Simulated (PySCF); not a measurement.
The numbers are results of PBE-D3(BJ)/def2-TZVP // B3LYP-D3(BJ)/def2-TZVP (PySCF), not measurements. Gas-phase values, no solvent. One relaxed conformer stands for a flexible species; it need not be the lowest. Excitations are Tamm–Dancoff values on a coarser integration grid. The basis has no diffuse functions, so Rydberg states are missing or too high.

Reference species (SMILES): `B([SiH3])=B` (neutral, multiplicity 1).

```yaml
S1 oscillator strength: 0.004
S1–T1 gap (TDA): 0.72 eV
```

Changed species: `BB=[SiH2]`.

**Question.** Give the shifts of the S1 oscillator strength and S1–T1 gap (TDA).

**Answer.** the S1 oscillator strength stays essentially unchanged; the S1–T1 gap (TDA) decreases by 0.02 eV, to 0.70 eV.
